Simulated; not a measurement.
`[F][Zn][GaH2]` + `F[SiH2]N[SiH3]` → `F[SiH2][N]([SiH3])[GaH2]` + `[F][ZnH]`  (cleavage of the Ga–Zn bond)

Computed with an electronic-structure code on PBE0-D4/def2-TZVP structures; ΔE is electronic, products minus reactants. CCSD(T)/CBS is the MP2 limit (def2-TZVPP, def2-QZVPP) plus CCSD(T) − MP2 in def2-TZVPP, frozen cores. This one scheme is used for every species. DFT in def2-TZVPP. B3LYP here is the variant with VWN-RPA as its local correlation; programs differ in this. For Ga outer-core shells are correlated without core-valence functions, which leaves a few kJ/mol of doubt a bond. Scalar relativity is left out up to krypton. One conformer a species, not always the lowest.

`[F][Zn][GaH2]`:

Cartesian coordinates in Å:
```
F 2.908 -0.262 1.272
Zn 1.292 -0.117 0.565
Ga -0.907 0.082 -0.397
H -2.165 0.354 0.508
H -1.128 -0.056 -1.947
```

`F[SiH2]N[SiH3]`:

```xyz
10

F     1.899   -1.560   -0.704
Si    1.191   -0.821    0.528
N    -0.437   -0.423    0.205
Si   -1.059    1.009   -0.547
H     1.246   -1.773    1.661
H     1.949    0.426    0.761
H    -1.110   -1.156    0.386
H    -1.662    0.722   -1.876
H     0.087    1.936   -0.712
H    -2.106    1.641    0.299
```

`F[SiH2][N]([SiH3])[GaH2]`:

```xyz
12

F    -0.480   -2.612    0.232
Si    0.298   -1.379    0.897
N     0.113    0.043   -0.033
Si   -1.325    1.017    0.072
Ga    1.422    0.534   -1.263
H     1.729   -1.759    0.944
H    -0.282   -1.210    2.250
H    -2.033    1.074   -1.235
H    -0.991    2.411    0.469
H    -2.237    0.426    1.087
H     1.114    1.843   -2.055
H     2.671   -0.388   -1.365
```

`[F][ZnH]`:

Cartesian coordinates in Å:
```
F -1.137 1.014 -0.681
Zn 0.055 -0.049 0.033
H 1.082 -0.965 0.648
```

Task: Is it downhill or uphill in electronic energy at CCSD(T)/CBS, and by how much? (Estimate.)

Result: the program gave: Downhill: ΔE = -2.9 kcal/mol.

Task: What do these levels give: ωB97M-V, PBE, PBE0, B3LYP, HF/def2-TZVPP, MP2/CBS(def2)? (Estimate.)

Result: Computed: ωB97M-V -1.9, PBE 1.5, PBE0 1.0, B3LYP 1.9, HF/def2-TZVPP 0.5, MP2/CBS(def2) -4.2 kcal/mol.

Largest T1 diagnostic among the species: 0.018.

In def2-TZVPP, CCSD(T) changes the Hartree–Fock value by −5.5 kcal/mol (the triples alone add −1.0 kcal/mol) and MP2 by −6.9 kcal/mol. The D4 term adds −3.4 kcal/mol with B3LYP and −1.8 kcal/mol with PBE0; it sums over pairs of atoms, weighted by their polarisabilities, and B3LYP, whose exchange is more repulsive, gets the larger term.

Wall times of runs on species here (3 to 12 atoms): PBE0-D4/def2-TZVPP single point (4 runs), 0.81 to 13 s each on 2 threads, plus one NVIDIA H100 GPU for one of the runs; B97M-V/def2-TZVPP single point (3 runs), 2.1 to 9 s each on 2 threads; CCSD(T)/def2-QZVPP single point, 13 s on one NVIDIA H100 GPU, with 2 threads; PBE0-D4/def2-TZVP vibrational analysis (3 runs), 9.5 to 67 s each on 2 threads, plus one NVIDIA H100 GPU for one of the runs. They ran on AMD EPYC 7R13 or Arm Neoverse V2. The hosts and some GPUs were shared with other jobs. The program was a development build.
